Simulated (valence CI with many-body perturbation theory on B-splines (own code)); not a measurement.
**Forbidden lines of No LXIV**

Computed by configuration interaction combined with many-body perturbation theory (CI+MBPT): three valence electrons over a frozen Dirac-Fock core [Kr], a basis of 9 s, 9 p, 10 d, 8 f, 5 g, 3 h, 1 i functions for each j, with the one-electron correlation potential Σ1 (screened to all orders), the two-electron term Σ2, the three-electron term Σ3, Breit, model QED; selected single and double excitations, second order for the rest (own B-spline code, finite nucleus).

The last digits are not significant, and no measured levels were compared; by estimate large intervals hold to a few tenths of a per cent, small ones and those within an open d or f shell to about a per cent. The list stops below the first excitations out of the core. Only levels of the ground parity were solved; by the run's estimate the other parity begins above the list, which can be wrong where configurations are misplaced.

Lines 1 to 31 of 31 in falling wavelength, among levels below 215.99 eV, chosen from the decays that carry over 1 % of a level's rate. Wavelengths and rates use the calculated energies. Electric multipoles are in the length gauge, E1 and E2 with the static RPA response of the core. S is in atomic units (e²a₀⁴ for E2 and M2, e²a₀⁶ for E3), for M1 in squared Bohr magnetons. Weak lines are less certain than strong ones. Lines between different terms over intervals too small for the method are left out, as are lines whose strength nearly cancels. The highest levels of a list are the least certain.

Levels are named by their leading jj configuration (3d3/2^4 stands for four electrons in 3d with j = 3/2), which in mixed levels can hold well under half, so a name can repeat and another be missing. Letters in brackets count levels of one name in rising energy.

```csv
λ vac (Å),Upper,Lower,Type,A (s⁻¹),S (a.u.)
1957,(4d3/2^2 4d5/2) J=9/2,(4d3/2^2 4d5/2) J=5/2 [a],E2,1.94e-04,4.98e-05
1844,(4d3/2^2 4d5/2) J=7/2,(4d3/2^2 4d5/2) J=5/2 [a],M1,1.49e+03,2.76e+00
147.4,(4d3/2 4d5/2^2) J=3/2,(4d3/2^2 4d5/2) J=5/2 [b],M1,5.24e+05,2.49e-01
144.0,(4d3/2 4d5/2^2) J=5/2 [a],(4d3/2^2 4d5/2) J=5/2 [b],M1,2.51e+06,1.67e+00
134.2,(4d3/2 4d5/2^2) J=7/2 [b],(4d3/2^2 4d5/2) J=5/2 [b],M1,8.27e+05,5.93e-01
133.7,(4d3/2 4d5/2^2) J=5/2 [b],(4d3/2^2 4d5/2) J=5/2 [b],M1,3.03e+06,1.61e+00
133.1,(4d3/2 4d5/2^2) J=7/2 [a],(4d3/2^2 4d5/2) J=7/2,M1,3.03e+06,2.12e+00
131.0,(4d3/2^2 4d5/2) J=5/2 [a],(4d3/2^3) J=3/2,M1,9.42e+06,4.71e+00
128.4,(4d3/2 4d5/2^2) J=9/2,(4d3/2^2 4d5/2) J=7/2,M1,3.35e+06,2.63e+00
127.9,(4d3/2 4d5/2^2) J=9/2,(4d3/2^2 4d5/2) J=9/2,M1,5.93e+06,4.59e+00
126.7,(4d3/2^2 4d5/2) J=3/2,(4d3/2^3) J=3/2,M1,7.29e+06,2.20e+00
125.1,(4d3/2 4d5/2^2) J=3/2,(4d3/2^2 4d5/2) J=1/2,M1,1.79e+06,5.21e-01
124.1,(4d3/2 4d5/2^2) J=7/2 [a],(4d3/2^2 4d5/2) J=5/2 [a],M1,1.26e+07,7.13e+00
122.7,(4d3/2 4d5/2^2) J=1/2,(4d3/2^2 4d5/2) J=1/2,M1,1.07e+07,1.47e+00
122.6,(4d3/2 4d5/2^2) J=5/2 [a],(4d3/2^2 4d5/2) J=7/2,M1,3.67e+05,1.51e-01
122.3,(4d3/2^2 4d5/2) J=7/2,(4d3/2^3) J=3/2,E2,1.25e+04,2.46e-03
122.3,(4d3/2^2 4d5/2) J=1/2,(4d3/2^3) J=3/2,M1,2.68e+06,3.63e-01
122.3,(4d3/2^2 4d5/2) J=1/2,(4d3/2^3) J=3/2,E2,3.02e+04,1.47e-03
120.9,(4d3/2 4d5/2^2) J=3/2,(4d3/2^2 4d5/2) J=3/2,M1,1.02e+07,2.66e+00
120.7,(4d3/2 4d5/2^2) J=11/2,(4d3/2^2 4d5/2) J=9/2,M1,3.47e+06,2.71e+00
118.6,(4d3/2 4d5/2^2) J=1/2,(4d3/2^2 4d5/2) J=3/2,M1,7.23e+05,8.95e-02
118.6,(4d3/2 4d5/2^2) J=5/2 [a],(4d3/2^2 4d5/2) J=3/2,M1,6.03e+06,2.24e+00
117.1,(4d3/2 4d5/2^2) J=3/2,(4d3/2^2 4d5/2) J=5/2 [a],M1,4.27e+06,1.02e+00
115.5,(4d3/2 4d5/2^2) J=7/2 [b],(4d3/2^2 4d5/2) J=7/2,M1,1.88e+06,8.58e-01
115.1,(4d3/2 4d5/2^2) J=5/2 [b],(4d3/2^2 4d5/2) J=7/2,M1,2.52e+06,8.53e-01
115.0,(4d3/2 4d5/2^2) J=7/2 [b],(4d3/2^2 4d5/2) J=9/2,M1,1.42e+06,6.42e-01
115.0,(4d3/2 4d5/2^2) J=5/2 [a],(4d3/2^2 4d5/2) J=5/2 [a],M1,1.04e+06,3.51e-01
108.7,(4d3/2 4d5/2^2) J=7/2 [b],(4d3/2^2 4d5/2) J=5/2 [a],M1,2.46e+05,9.37e-02
108.3,(4d3/2 4d5/2^2) J=5/2 [b],(4d3/2^2 4d5/2) J=5/2 [a],M1,1.82e+05,5.13e-02
106.6,(4d3/2^2 4d5/2) J=5/2 [b],(4d3/2^3) J=3/2,M1,5.63e+05,1.51e-01
106.6,(4d3/2^2 4d5/2) J=5/2 [b],(4d3/2^3) J=3/2,E2,1.30e+04,9.56e-04
```

The run behind this took 59 s on one thread of Arm Neoverse V1. The host was shared with other jobs.
